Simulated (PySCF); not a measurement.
Write Cartesian coordinates for `COBBr` as optimised with PBE0-D3(BJ)/def2-SVP.

```xyz
8
CH4BBrO angstrom
C     -1.0660    0.3669    0.2667
O     -0.1164   -0.6721    0.2491
B      1.1942   -0.5874    0.0431
Br     2.0942    1.0950   -0.2815
H     -0.5997    1.3506    0.1079
H     -1.5801    0.3567    1.2386
H     -1.8075    0.1809   -0.5237
H      1.8589   -1.5893    0.0614
```

Any rigid rotation of these coordinates is as good. Atoms count from 1 in this order. B3 (three-coordinate boron) is planar (angles 122.7°, 119.3° and 118.0°, sum 360.0°, 0.00 Å off the plane of its three neighbours). The 4 heavy atoms lie in one plane (0.001 Å rms). Of the pairs four or more bonds apart, Br4···H5 is among the closest relative to their van der Waals radii: 2.73 Å, 90 % of the sum of Bondi's values.

Bonds between heavy atoms (Å): C1–O2 1.408, O2–B3 1.329, B3–Br4 1.935.

Level of theory: PBE0-D3(BJ)/def2-SVP geometry optimisation, gas phase (PySCF 2.14.0).

Point group: Cs (tolerance 0.08 Å). Stationary, but not proved a minimum. The numbers are those of one conformer (C1–O2–B3–Br4 0°).

Timing: the PBE0-D3(BJ)/def2-SVP geometry optimisation behind this (8 atoms in its input) needed 15 s on one thread of Arm Neoverse V2, with a peak memory of 0.39 GiB. The host was shared with other jobs.
